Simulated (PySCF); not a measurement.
CH$_{3}$S as the mercaptomethyl radical, CH$_{2}$SH (not its isomer methylthio), doublet (typed; the unrestricted solution is spin-contaminated), geometry from GFN2-xTB, with bond 3-1 at 1.5 times its length.

PySCF was given this input:
```python
from pyscf import gto, scf

mol = gto.M(
    atom='''
C    -1.021466    0.467068    0.140557
S     0.490583   -0.307596   -0.060362
H    -2.306851   -0.481867   -0.025179
H    -1.101559    1.518340   -0.043332
H     1.259417    0.766349    0.135711
''',
    basis='sto-3g',
    charge=0,
    spin=1,
    verbose=4,
)

mf = scf.UHF(mol)
mf.kernel()
mo_i, mo_e, stable_i, stable_e = mf.stability(internal=True, external=True, return_status=True, nroots=6, tol=1e-6)
print('internally stable:', stable_i, ' externally stable:', stable_e)
if not stable_i:
    umf = mf.copy()
    umf.scf_summary = {}
    umf.kernel(umf.make_rdm1(mo_i, mf.mo_occ))
mf.analyze()
```

Task: What does this run give for the total energy, nuclear repulsion energy, HOMO energy, number of basis functions, <S^2>?

Result: 
```
Quantity                         Result
-------------------------  ------------
total energy               -432.1486 Eh
nuclear repulsion energy     49.4541 Eh
HOMO energy                    -6.21 eV
number of basis functions            17
<S^2>                             1.028
```

These values belong to the state on which the SCF converged, which isn't shown to be the lowest.
